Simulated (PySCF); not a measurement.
C₃H₆OSi, SMILES O=C1CC[SiH2]1.

Geometry optimised at PBE-D3(BJ)/def2-SVP. The geometry has at least one imaginary mode, so it is a saddle point at that level. This is a generated structure with no PubChem entry under its InChIKey; it may be hypothetical.

Calculation: PBE-D3(BJ)/def2-SVP (PySCF).

Frequencies are harmonic and unscaled.

Computed vibrational spectrum:
```
mode  ν (cm⁻¹)  IR (km/mol)  Raman (Å⁴/amu)  depolarisation  moving atoms (share of kinetic energy)
----  --------  -----------  --------------  --------------  --------------------------------------
1          53i          0.8             0.1            0.75                  H 54 %, C 32 %, O 11 %
2          262          8.9             5.7            0.75                  H 64 %, C 22 %, O 12 %
3          333          0.1            15.9            0.50         O 41 %, Si 33 %, C 14 %, H 12 %
4          394          2.8             3.3            0.75                          H 69 %, C 21 %
5          504          5.5             9.1            0.42          C 46 %, Si 35 %, O 10 %, H 9 %
6          523          1.9             5.1            0.74                          H 88 %, C 10 %
7          566         11.4             9.8            0.17                  C 48 %, O 24 %, H 24 %
8          683         17.9            20.5            0.29                  C 42 %, H 39 %, O 11 %
9          701          6.8             4.3            0.75                          H 76 %, C 23 %
10         720         95.2             4.2            0.23                 H 53 %, C 24 %, Si 22 %
11         829         18.8             3.0            0.75                          H 50 %, C 43 %
12         895         76.3            13.7            0.75                                  H 93 %
13         938         78.3             4.2            0.39                          C 85 %, H 12 %
14         949         17.8             7.0            0.28                          C 63 %, H 36 %
15         984          0.0             6.2            0.75                          H 88 %, C 12 %
16        1086          1.6             1.4            0.31                          H 62 %, C 38 %
17        1165          1.1             8.7            0.75                          H 86 %, C 14 %
18        1178          3.1             3.6            0.73                          H 62 %, C 37 %
19        1337          6.5            20.8            0.66                                  H 93 %
20        1378         10.6            11.3            0.66                           H 91 %, C 9 %
21        1812        240.4            24.2            0.60                          C 61 %, O 38 %
22        2132         92.7           236.5            0.09                                  H 97 %
23        2151        106.1           122.0            0.75                                  H 96 %
24        2969          8.5           158.1            0.11                                  H 95 %
25        3024          5.9           118.4            0.10                                  H 94 %
26        3026          1.7            82.9            0.72                          H 90 %, C 10 %
27        3082          2.3            79.0            0.75                          H 90 %, C 10 %
```
